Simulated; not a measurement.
Exchange energies: the exact (Fock) value of the Kohn-Sham orbitals and density-functional approximations, in hartree. Species: Mc [Rn] 5f14 6d10 7s2 7p3; K18+ 1s1. Method: non-relativistic Kohn-Sham, LDA (Slater exchange, Perdew-Wang correlation), spin-polarised, spherical densities, point nucleus; computed with a radial shooting solver on a logarithmic mesh with Libxc functionals. Every spin shell is full or empty, so the densities are truly spherical. Functionals are evaluated on that one density, not self-consistently.

| functional | Mc | K18+ |
|---|---|---|
| exact | -620.346 | -5.92027 |
| LDA | -600.18 | -5.0784 |
| RPBE | -618.66 | -5.8966 |
| WC | -616.85 | -5.6817 |
| AM05 | -601.03 | -5.2684 |
| B86b | -619.95 | -5.8533 |
| G96 | -623.12 | -5.8967 |
| APBE | -621.22 | -5.8879 |
| r2SCAN | -618.55 | -5.9208 |
| TASK | -610.38 | -5.9208 |
| MVS | -620.27 | -5.9209 |

Time and hardware: of two timed runs behind this, the shorter took 0.03 s of wall time and the longer 0.26 s, on one thread (processor not recorded).
